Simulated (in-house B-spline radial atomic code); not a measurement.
A radial electron density 4πr²n(r) was computed for an atom or ion in its tabulated ground configuration with a B-spline radial code for spherical atoms; method: Dirac-Kohn-Sham PBEsol, spherical fractional occupations. Columns: r (bohr), 4πr²n(r) (electrons per bohr), bar.

```
0.000187    6.673 #
0.000232    9.096 ##
0.000287    12.18 ##
0.000356    16.19 ###
0.000441    21.25 ####
0.000547    27.68 ######
0.000678    35.68 #######
0.000841    45.59 #########
 0.00104    57.43 ############
 0.00129    71.71 ###############
  0.0016    88.25 ##################
 0.00198    106.6 ######################
 0.00246    126.5 ##########################
 0.00305    146.2 ##############################
 0.00378      164 #################################
 0.00468    177.6 ####################################
 0.00581    184.9 ######################################
  0.0072    184.1 #####################################
 0.00892    176.3 ####################################
  0.0111    164.9 ##################################
  0.0137    157.7 ################################
   0.017    161.3 #################################
  0.0211    178.5 ####################################
  0.0261    201.3 #########################################
  0.0324    214.5 ############################################
  0.0401    206.1 ##########################################
  0.0497    184.7 ######################################
  0.0617    177.6 ####################################
  0.0764    197.9 ########################################
  0.0947    216.2 ############################################
   0.117    195.6 ########################################
   0.146    154.3 ###############################
    0.18    149.4 ##############################
   0.224    166.1 ##################################
   0.277    143.4 #############################
   0.344    90.52 ##################
   0.426    65.13 #############
   0.528    64.58 #############
   0.655    56.31 ###########
   0.811    39.68 ########
    1.01    25.04 #####
    1.25     14.1 ###
    1.55    5.899 #
    1.92    1.598 
    2.37   0.2582 
    2.94  0.01996 
    3.65 0.0006283 
    4.52 6.934e-06
```

Which atom or ion is it?
A. Db8+
B. Bh9+
C. Bh8+
D. Hs8+

C. The area under the curve, ∫4πr²n dr = ∫r·4πr²n d(ln r) on this logarithmic grid, is 99 electrons, which only this option has. The configuration is [Rn] 5f13.

Run time: the calculation behind this took 2 s on one thread (processor not recorded).
